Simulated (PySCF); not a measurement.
The 41-electron isoelectronic series, spin-free X2C

All values are computed (PySCF 2.14, energy differences of UHF-based or UKS calculations, no spin-orbit coupling). Each ion has its own even-tempered basis scaled to its charge (18s14p8d4f3g for the first); frozen: [Ar] 3d10. Ionisation energies in eV.

```tsv
ion	configuration	UHF	LDA	PBE	PBE0	r2SCAN	MP2 (outer shells)	NIST (with spin-orbit, Breit and QED)
Md⁶⁰⁺	[Kr] 4d5 (6S)	3981.0	3980.0	3980.2	3980.9	3981.8	3980.9	3926 ± 10 (t)
No⁶¹⁺	[Kr] 4d5 (6S)	4101.6	4100.5	4100.7	4101.4	4102.4	4101.5	4045 ± 12 (t)
Lr⁶²⁺	[Kr] 4d5 (6S)	4224.8	4223.7	4223.8	4224.6	4225.5	4224.6	4165 ± 15 (t)
Rf⁶³⁺	[Kr] 4d5 (6S)	4348.9	4347.8	4348.0	4348.7	4349.7	4348.8	4287 ± 19 (t)
Db⁶⁴⁺	[Kr] 4d5 (6S)	4475.7	4474.6	4474.8	4475.5	4476.5	4475.6	4411 ± 24 (t)
Sg⁶⁵⁺	[Kr] 4d5 (6S)	4603.7	4602.4	4602.7	4603.4	4604.3	4603.5	4540 ± 30 (t)
Bh⁶⁶⁺	[Kr] 4d5 (6S)	4733.3	4732.0	4732.3	4733.1	4734.0	4733.2	4660 ± 40 (t)
Mt⁶⁸⁺	[Kr] 4d5 (6S)	4999.1	4997.7	4998.0	4998.8	4999.7	4998.9	4920 ± 50 (t)
Ds⁶⁹⁺	[Kr] 4d5 (6S)	5135.0	5133.7	5133.9	5134.7	5135.6	5134.9	5060 ± 50 (t)
```

Task: Interpolate the row of Hs⁶⁷⁺.

Result: configuration [Kr] 4d5 (6S); UHF 4865.6; LDA 4864.3; PBE 4864.6; PBE0 4865.3; r2SCAN 4866.2; MP2 (outer shells) 4865.5; NIST (with spin-orbit, Breit and QED) 4790 ± 40 (t).

Each ion has its own basis, which adds noise of up to about 0.1 % along the series.

NIST values marked (s) are semi-empirical, (t) theoretical. Open shells are high-spin determinants of the terms that Hund's rules give; for the heavier ions, far from LS coupling, these are not the ground levels.

Spin-orbit coupling of the open shells is absent from the calculated values and included in NIST's; it grows fast with Z.
